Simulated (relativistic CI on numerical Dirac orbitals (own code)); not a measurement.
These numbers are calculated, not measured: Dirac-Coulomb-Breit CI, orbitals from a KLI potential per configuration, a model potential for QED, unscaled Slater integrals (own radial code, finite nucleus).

CI space (outside the closed core [Ne]): 3s2 3p6 3d6, 3s2 3p5 3d7, 3s2 3p4 3d8, 3s 3p6 3d7, 3p6 3d8, 3s 3p5 3d8, 3s2 3p6 3d5 4s, 3s2 3p6 3d5 4p, 3s2 3p4 3d7 4s, 3s2 3p6 3d5 4d, 3s2 3p5 3d6 4s, 3s2 3p6 3d5 4f, 3s2 3p4 3d7 4p, 3s2 3p6 3d4 4s2, 3s2 3p5 3d6 4p, 3s2 3p4 3d7 4d, 3s2 3p6 3d4 4s 4p, 3s 3p5 3d7 4s, 3s2 3p6 3d5 5s, 3s2 3p5 3d5 4s2, 3s2 3p6 3d5 5p, 3s 3p6 3d6 4s, 3s2 3p6 3d5 5f, 3s 3p6 3d6 4p, 3p6 3d7 4s, 3s 3p6 3d5 4s2, 3s2 3p6 3d5 6s, 3s2 3p6 3d5 6p, 3p6 3d6 4s2. Levels of other configurations are missing.

At this charge energies of transitions that change n are usually good to better than 1 %, and those within a shell (Δn = 0) to a few per cent.

Outline of the computed level scheme of Rg LXXXVIII. Lowest level of each configuration: 3s2 3p6 3d6 3F_4 at 0.00 eV; 3s2 3p5 3d7 5G°_6 at 1022.04 eV.

Some strong electric-dipole decays among the lowest 45 levels: 3s2 3p5 3d7 3D°_3 → 3s2 3p6 3d6 3F_4 (1.3e+13 s⁻¹); 3s2 3p5 3d7 3F°_4 → 3s2 3p6 3d6 3F_4 (1.0e+13 s⁻¹); 3s2 3p5 3d7 3P°_1 → 3s2 3p6 3d6 3P_2 (8.6e+12 s⁻¹); 3s2 3p5 3d7 3P°_2 → 3s2 3p6 3d6 3P_2 (5.5e+12 s⁻¹); 3s2 3p5 3d7 3P°_1 → 3s2 3p6 3d6 3P_0 (5.5e+12 s⁻¹); 3s2 3p5 3d7 1P°_1 → 3s2 3p6 3d6 3P_2 (4.6e+12 s⁻¹); 3s2 3p5 3d7 3D°_3 → 3s2 3p6 3d6 3P_2 (3.3e+12 s⁻¹); 3s2 3p5 3d7 3G°_5 → 3s2 3p6 3d6 3F_4 (1.8e+12 s⁻¹).

LS names give the leading component of a level, which can be under half, so a name can repeat, a term be missing and a line seem to break the LS rules.

Run time: the run behind this needed 15 s (wall time) on one thread (processor not recorded).
